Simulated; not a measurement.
The lawrencium ion Lr4+, 99 electrons, occupied as [Rn] 5f13.

All-electron calculation, scalar-relativistic Kohn-Sham, LDA (Slater exchange, Perdew-Wang correlation), spin-unpolarised, spherical densities, finite nucleus; Fermi nuclear charge, rms radius 5.95 fm (estimated from 0.836 A^(1/3) + 0.57 fm). Program: a radial shooting solver on a logarithmic mesh with Libxc functionals.

Energy parts (hartree):
part                       energy
total                 -37470.9485
kinetic                46560.6889
electron-nucleus      -97020.6081
Hartree                13551.8856
exchange-correlation    -562.9148

Orbitals (lengths in bohr, moments of r in powers of bohr; r(max) is where P^2 peaks):
orbital,occ.,eigenvalue (hartree),<r^2>,<r^4>,r(max)
1s,2,-5647.734,0.0001871,1.047e-07,0.006499
2s,2,-1106.460,0.002751,0.00001347,0.04018
2p,6,-877.2179,0.002642,0.00001404,0.03567
3s,2,-290.2768,0.01770,0.0004744,0.1148
3p,6,-228.2129,0.02001,0.0006265,0.1206
3d,10,-183.4921,0.01686,0.0004932,0.09920
4s,2,-79.77924,0.07985,0.009088,0.2544
4p,6,-59.60498,0.09670,0.01354,0.2778
4d,10,-42.57244,0.1043,0.01653,0.2802
4f,14,-25.67166,0.09725,0.01620,0.2383
5s,2,-19.94814,0.3198,0.1424,0.5139
5p,6,-13.38634,0.4172,0.2469,0.5785
5d,10,-7.45001,0.5565,0.4628,0.6424
5f,13,-2.03686,1.081,2.214,0.7583
6s,2,-4.17576,1.492,3.169,1.064
6p,6,-2.60703,2.329,7.911,1.294

The highest occupied level is 5f at -55.426 eV. For comparison, the ionisation energy in NIST's Atomic Spectra Database is 56 eV (theoretical). In exact Kohn-Sham theory the highest level is minus the ionisation energy, but local and semilocal functionals leave it too shallow, through self-interaction and a potential that decays too fast; potentials with the right tail come closer. The density falls to 0.001 e/bohr^3 at r = 3.07 bohr. The electron density at the nucleus is 1.773e+07 e/bohr^3 (large components only). Summed over all electrons, <r^2> = 43.21 bohr^2, which gives a Langevin (diamagnetic) susceptibility term of -34.2 x 10^-6 cm^3/mol.

Run on one thread of a shared host, so times are rough (Intel(R) Xeon(R) Platinum 8488C): 0.18 s of CPU time, 0.19 s wall, 15 iterations on 2228 mesh points.

Beside tabulated values, note that spin-unpolarised runs miss the spin-polarisation part of the exchange energy of open shells, and scalar-relativistic runs lack spin-orbit coupling.
